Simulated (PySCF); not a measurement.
Molfile (atoms numbered from 1):
```
C6H3F3OSe
     RDKit          3D

 14 14  0  0  0  0  0  0  0  0999 V2000
   -1.7404   -1.2981   -1.1396 O   0  0  0  0  0  0  0  0  0  0  0  0
   -1.3774   -0.3886   -0.4351 C   0  0  0  0  0  0  0  0  0  0  0  0
    0.0225   -0.1278   -0.1029 C   0  0  0  0  0  0  0  0  0  0  0  0
    1.0554   -0.9230   -0.5563 C   0  0  0  0  0  0  0  0  0  0  0  0
    2.3455   -0.5244   -0.1369 C   0  0  0  0  0  0  0  0  0  0  0  0
    2.3569    0.5961    0.6572 C   0  0  0  0  0  0  0  0  0  0  0  0
    0.6710    1.2709    0.9566 Se  0  0  0  0  0  2  0  0  0  0  0  0
   -2.4393    0.5625    0.1622 C   0  0  0  0  0  0  0  0  0  0  0  0
   -3.6517    0.2180   -0.2145 F   0  0  0  0  0  0  0  0  0  0  0  0
   -2.2083    1.8213   -0.2285 F   0  0  0  0  0  0  0  0  0  0  0  0
   -2.3814    0.5408    1.4985 F   0  0  0  0  0  0  0  0  0  0  0  0
    0.8507   -1.7885   -1.1892 H   0  0  0  0  0  0  0  0  0  0  0  0
    3.2562   -1.0566   -0.4161 H   0  0  0  0  0  0  0  0  0  0  0  0
    3.2312    1.0810    1.0918 H   0  0  0  0  0  0  0  0  0  0  0  0
  1  2  2  0
  2  3  1  0
  3  4  2  0
  4  5  1  0
  5  6  2  0
  6  7  1  0
  2  8  1  0
  8  9  1  0
  8 10  1  0
  8 11  1  0
  7  3  1  0
  4 12  1  0
  5 13  1  0
  6 14  1  0
M  END
```

Geometry: PBE0-D3(BJ)/def2-SVP; GIAO shifts from PySCF 2.14.0 with density-fitted response routines, gas phase, non-relativistic, averaged over equivalent atoms.

At PBE0/pcSseg-1 (226 basis functions):
```
     atoms  δ (ppm)
        O1    593.3
        C2    177.7
        C6    155.2
        C3    147.7
        C4    144.9
        C5    134.3
        C8    121.6
       Se7    656.8
F9/F10/F11    -86.5
       H12     8.48
       H14     8.13
       H13     7.38
```

Shifts are taken against calculated references (same method and geometry level): H2O for 17O (σref 334.56); TMS for 13C (σref 184.41), 1H (σref 31.27); 77Se (σref 1769.71) vs Me2Se; 19F (σref 177.25) vs CFCl3.

**Question.** Predict the values at B3LYP/pcSseg-2 on the same geometry.

**Answer.** 
```json
{"atoms": "O1", "δ at B3LYP/pcSseg-2": "578.1", "change": "-15.2"}
{"atoms": "C2", "δ at B3LYP/pcSseg-2": "184.0", "change": "+6.3"}
{"atoms": "C6", "δ at B3LYP/pcSseg-2": "162.5", "change": "+7.3"}
{"atoms": "C3", "δ at B3LYP/pcSseg-2": "156.6", "change": "+8.9"}
{"atoms": "C4", "δ at B3LYP/pcSseg-2": "148.6", "change": "+3.7"}
{"atoms": "C5", "δ at B3LYP/pcSseg-2": "137.5", "change": "+3.2"}
{"atoms": "C8", "δ at B3LYP/pcSseg-2": "127.4", "change": "+5.8"}
{"atoms": "Se7", "δ at B3LYP/pcSseg-2": "632.6", "change": "-24.2"}
{"atoms": "F9/F10/F11", "δ at B3LYP/pcSseg-2": "-85.3", "change": "+1.2"}
{"atoms": "H12", "δ at B3LYP/pcSseg-2": "8.53", "change": "+0.05"}
{"atoms": "H14", "δ at B3LYP/pcSseg-2": "8.33", "change": "+0.20"}
{"atoms": "H13", "δ at B3LYP/pcSseg-2": "7.31", "change": "-0.07"}
```

Shifts are taken against calculated references (same method and geometry level): 17O (σref 325.85) against H2O; 13C (σref 179.19), 1H (σref 31.39) against TMS; 77Se (σref 1675.98) against Me2Se; CFCl3 for 19F (σref 169.74).

The largest change is at Se7 (selenium bonded to 2 C, in a 5-membered ring). Cost: 465 basis functions. The order of the carbon signals is the same at both levels.

Relativistic effects, spin–orbit coupling among them, are left out; they matter for Se and for the light atoms bonded to it. Unscaled 19F shifts against computed CFCl3 carry errors that often reach 10 to 50 ppm. Unscaled 17O shifts of doubly bonded oxygen tend to come out too high, by tens of ppm or more. Experimental scales use liquid or dissolved standards, which lie at an offset from isolated H2O (liquid H2O: subtract about 36 ppm).

Wall times with 14 atoms in the input: PBE0/pcSseg-1 NMR shielding, 64 s; B3LYP/pcSseg-2 NMR shielding, 2.9 min. They ran on 2 threads of Intel Xeon Platinum 8488C. Each time covers all that its run computed. The hosts were shared with other jobs.
